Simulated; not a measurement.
A set of 12 reactions (ligand exchange), with CCSD(T)/CBS values in kJ/mol:

```csv
reaction,ΔE
`O[SiH](Br)O[SiH3]` + `O[Si](O)(F)O[SiH3]` → `O[Si](F)(O[SiH3])O[SiH3]` + `O[SiH](O)Br`,1.1
`C[SiH](N)[TeH]` + HBr → `C[SiH](N)Br` + H₂Te,-47.0
`[O]=[V]([OH])([OH])[OH]` + CH₃OH → `C[O][V](=[O])([OH])[OH]` + H₂O,-11.4
`O[SiH]1[NH][AlH]1` + H₂Se → `[SeH][SiH]1[NH][AlH]1` + H₂O,20.3
`C[Si@H](O)O[Si@@H](O)F` + HCl → `C[Si@@H](O)O[Si@H](O)Cl` + H–F,49.2
`[CH3][AlH][SiH2][AlH2]` + H₂Se → `[CH3][AlH][SiH2][SeH]` + `[AlH3]`,-40.0
`CN[SiH](C)N` + CH₃OH → `CO[SiH](C)N` + CH₃NH₂,-45.7
`CN(C)BN` + `CCN` → `CCNBN` + `CNC`,3.4
`CNB(F)F` + CH₃OH → `COB(F)F` + CH₃NH₂,-11.4
`C#[C][GeH2][CH2]Cl` + H–F → `[F][GeH2][CH2]Cl` + `C#C`,-32.8
`BC(O)[SiH2]C` + `N[SiH](O)O` → `C[SiH2]N[SiH](O)O` + `BCO`,-56.6
`[F][Zr]([F])([F])[Br]` + H–F → `[F][Zr]([F])([F])[F]` + HBr,-12.4
```

Computed with an electronic-structure code on PBE0-D4/def2-TZVP structures; ΔE is electronic, products minus reactants. CCSD(T)/CBS is the MP2 limit (def2-TZVPP, def2-QZVPP) plus CCSD(T) − MP2 in def2-TZVPP, frozen cores. This one scheme is used for every species. DFT in def2-TZVPP. B3LYP here is the variant with VWN-RPA as its local correlation; programs differ in this. Elements past krypton have def2 core potentials. For Br, Ge, Se, Te, V, Zr outer-core shells are correlated without core-valence functions, which leaves a few kJ/mol of doubt a bond. Scalar relativity is left out up to krypton. One conformer a species, not always the lowest. Close contacts that the SMILES don't draw, and that count in the energies: O···B 1.68 Å in `BCO`.

(1) Give the mean, mean absolute and largest difference (level minus CCSD(T)/CBS, kJ/mol) for: PBE-D4, PBE0-D4, B3LYP-D4, ωB97M-V, B2PLYP, PBE0, B3LYP, MP2/def2-TZVPP, SCS-MP2/def2-TZVPP, CCSD/def2-TZVPP, HF/def2-QZVPP, MP2/def2-QZVPP, SCS-MP2/def2-QZVPP, MP2/CBS(def2). (An estimate is asked.)

The largest T1 diagnostic in the set is 0.032, for `[O]=[V]([OH])([OH])[OH]` (customary mark 0.02).

CCSD(T)/CBS is a level of theory with its own doubt, and the functionals carry their triple-zeta basis error, so these figures describe this set and don't rank the functionals.

Results:

(1) Computed: 
```tsv
level	mean	mean absolute	largest
PBE-D4	0.8	5.7	15.2
PBE0-D4	0.7	3.9	9.7
B3LYP-D4	-0.8	4.2	-11.7
ωB97M-V	-1.4	4.2	-11.1
B2PLYP	-1.4	4.5	-11.5
PBE0	0.5	4.2	10.9
B3LYP	-1.2	7.6	-19.1
MP2/def2-TZVPP	-0.7	2.7	7.2
SCS-MP2/def2-TZVPP	-1.4	3.2	-7.6
CCSD/def2-TZVPP	0.4	3.4	8.7
HF/def2-QZVPP	-2.9	11.9	-27.2
MP2/def2-QZVPP	-1.1	3.3	-9.2
SCS-MP2/def2-QZVPP	-1.8	2.9	-9.5
MP2/CBS(def2)	-1.3	4.2	-11.2
```

Wall-clock times of runs on species here (2 to 15 atoms): PBE-D4/def2-TZVPP single point (40 runs), 0.2 to 14 s each on 2 to 4 threads, plus one NVIDIA H100 GPU for 6 of the runs; B97M-V/def2-TZVPP single point (28 runs), 0.45 to 12 s each on 2 to 4 threads, plus one NVIDIA H100 GPU for one of the runs; MP2/def2-QZVPP single point (29 runs), 3.8 to 43 s each on 2 to 4 threads, plus one NVIDIA H100 GPU for 5 of the runs; PBE0-D4/def2-TZVP vibrational analysis (28 runs), 0.8 s to 3.5 min each on 2 to 4 threads, plus one NVIDIA H100 GPU for one of the runs. They ran on various AMD EPYC and Arm Neoverse processors (where recorded). Some hosts and some GPUs were shared with other jobs. The program was a development build.
